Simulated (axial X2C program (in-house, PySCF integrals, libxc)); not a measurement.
## Photoelectron levels of LvF⁻ by EOM-IP-CCSD

Computed with an axial X2C code built on PySCF integrals: two-component X2C with atomic mean-field Coulomb and Gaunt terms, Gaussian nuclei, basis Lv dyall-acv3z, F dyall-av3z with contracted cores.

R = 2.389 Å (near the PBE0 minimum at charge -1 of the determinant lowest at the starting distance; the state shown can have its own minimum elsewhere).

Vertical detachment energies of LvF⁻ to the states of LvF:

```
Ω of LvF  vertical detachment energy (eV)  above lowest (cm⁻¹)                 ionised spinor  one-hole weight
     3/2                            1.216                    0                      91% Lv pπ             0.95
     1/2                            5.719                36316  53% F pσ, 30% F pπ, 12% Lv pπ             0.90
     3/2                            6.124                39586                       96% F pπ             0.90
     1/2                            6.140                39711             66% F pπ, 28% F pσ             0.91
```

This point took 16 s on 1 thread of Intel(R) Xeon(R) Processor @ 2.30GHz, with other jobs on the host.

Reference electrons by ω block (each with its −ω partner): 1/2: 34, 3/2: 19, 5/2: 8, 7/2: 2. 14 electrons of LvF⁻ correlated (inner shells frozen), 94 natural virtual spinors (a truncated set); levels can be off by some tenths of an eV. Roots sought by Ω: (1/2: 4, 3/2: 3, 5/2: 1); rows need 60 % one-particle weight and stop where some Ω has no more roots. Missing are any skipped roots, higher Ω and states of a further excitation; these come out far too high here and may in truth be low or lowest. T1 of the reference 0.016 (Lee–Taylor). Number of frozen shells: Lv 6 s, 5 p, 4 d, 2 f; F 1 s.
